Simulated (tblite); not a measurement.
Level: GFN2-xTB in tblite, geometry and Hessian alike; calculated harmonic values, unscaled, isolated species. This tight-binding method is rough: wavenumbers can miss measured ones by several per cent, in bad cases by 10 to 20. Modes of hydrogen on phosphorus and silicon can be 10 to 20 % off. One conformer each. Open shells enter through the occupations alone, without spin polarisation, and single modes of such species can be off by tens of per cent. Thermal functions are those of the rigid rotor and harmonic oscillator, without mixing of conformers.

Question: Order these by their heat capacity Cp at 500 K, highest first (cal/(mol K)).
A. `C#C[P@H](=O)c1ccccc1`
B. `CC(=O)[P@](C)(=O)C(F)(F)F`
C. `C=CC[CH]C` [radical]
D. `C#Cc1ccccc1CCC`
E. `[H]/[C]=C1\CC[C@@H](F)C1` [radical]
F. `FC[C@@H]1CN[Si@H](CF)N1`
G. `C=Cc1cpc[p-]1`

Answer: D (67.2), F (59.2), B (57.4), A (55.7), E (43.3), G (40.1), C (38.2).

```tsv
SMILES	atoms	mass (u)	symmetry number	modes under 300 cm⁻¹	ZPE (kcal/mol)	S translation (cal/(mol K))	S rotation	S vibration	S spin	S	Cp
C#Cc1ccccc1CCC	23	144.09	1	7	119.4	43.4	31.7	55.9	0.0	131.0	67.2
FC[C@@H]1CN[Si@H](CF)N1	19	152.06	1	8	91.0	43.6	31.5	53.6	0.0	128.7	59.2
CC(=O)[P@](C)(=O)C(F)(F)F	16	174.01	1	11	62.4	44.0	31.4	63.4	0.0	138.8	57.4
C#C[P@H](=O)c1ccccc1	17	150.02	1	6	75.5	43.5	31.5	48.0	0.0	123.1	55.7
[H]/[C]=C1\CC[C@@H](F)C1	15	99.06	1	2	75.8	42.3	28.7	28.7	1.4	101.1	43.3
C=Cc1cpc[p-]1	12	126.99	1	3	50.5	43.0	30.1	28.5	0.0	101.6	40.1
C=CC[CH]C	14	69.07	1	4	75.1	41.2	27.4	30.6	1.4	100.6	38.2
```

Entropies and Cp are for 500 K and 1 bar.

Time and hardware: 7 timed runs behind this (GFN2-xTB harmonic vibrations; inputs of 12 to 23 atoms) needed 0.37 to 1.2 s of wall time each (median 0.72 s), on one thread of various AMD EPYC, Arm Neoverse and Intel Xeon processors. The hosts were shared, so the times are rough.
